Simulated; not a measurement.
Compare A (`CS[SiH2]O[SiH3]`) with its isomer B (`C[SiH](S)O[SiH3]`).

Isolated molecules relaxed with PBE0-D4/def2-TZVP; ΔE leaves out vibrations. CCSD(T)/CBS is the MP2 limit (def2-TZVPP, def2-QZVPP) plus CCSD(T) − MP2 in def2-TZVPP, frozen cores. DFT in def2-TZVPP. B3LYP here is the variant with VWN-RPA as its local correlation; programs differ in this. Each species was taken in one conformer, which may not be the lowest.

A:

Z-matrix (Å, degrees):
```
C
S 1 1.818
H 1 1.089 2 111.1
H 1 1.089 2 106.8 3 118.7
H 1 1.090 2 110.9 3 -122.7
Si 2 2.118 1 99.8 3 67.8
O 6 1.636 2 112.7 1 -67.5
H 6 1.483 2 110.2 1 51.1
H 6 1.482 2 105.2 1 172.0
Si 7 1.641 6 139.1 2 -31.9
H 10 1.483 7 107.6 6 -173.4
H 10 1.487 7 110.1 6 67.4
H 10 1.485 7 110.8 6 -53.5
```

B:

```xyz
13

C     0.8194    1.2464    1.4680
Si   -0.5937    0.3239    0.7008
S    -0.5310   -1.6579    1.5085
O    -0.4570    0.2996   -0.9299
Si    0.1323   -0.6552   -2.1264
H     0.8801    2.2543    1.0502
H     0.6879    1.3281    2.5493
H     1.7674    0.7390    1.2734
H    -1.9068    0.9405    1.0039
H    -1.7216   -2.0173    0.9999
H     1.5461   -1.0253   -1.8564
H    -0.6793   -1.8929   -2.2508
H     0.0563    0.1169   -3.3903
```

(1) Which is lower in electronic energy at CCSD(T)/CBS, and by how much? (An estimate is asked.)

(2) Give E(B) − E(A) in kcal/mol with ωB97M-V, B2PLYP, B3LYP-D4, CCSD(T)/def2-TZVPP, B3LYP, CCSD/def2-TZVPP, r2SCAN-D4. (An estimate is asked.)

Largest T1 diagnostic: 0.011.

## Answers

(1) The calculation gave: B, by 15.4 kcal/mol.

(2) The program gave: ωB97M-V -15.9, B2PLYP -15.2, B3LYP-D4 -14.9, CCSD(T)/def2-TZVPP -15.6, B3LYP -15.0, CCSD/def2-TZVPP -15.8, r2SCAN-D4 -16.0. None reverses the order clearly.

Wall-clock times of runs on species here (13 atoms): PBE0-D4/def2-TZVPP single point (2 runs), 4.9 to 6.5 s each; r2SCAN-D4/def2-TZVPP single point (2 runs), 7 to 8.5 s each; B3LYP-D4/def2-TZVPP single point (2 runs), 8 to 10 s each; MP2/def2-QZVPP single point (2 runs), 36 to 42 s each; PBE0-D4/def2-TZVP relaxation (2 runs), 3.6 to 6.5 min each; CCSD(T)/def2-TZVPP single point (2 runs), 5.3 to 6.6 min each. They ran on 4 threads of Arm Neoverse V1. The hosts were shared, and the program was a development build.
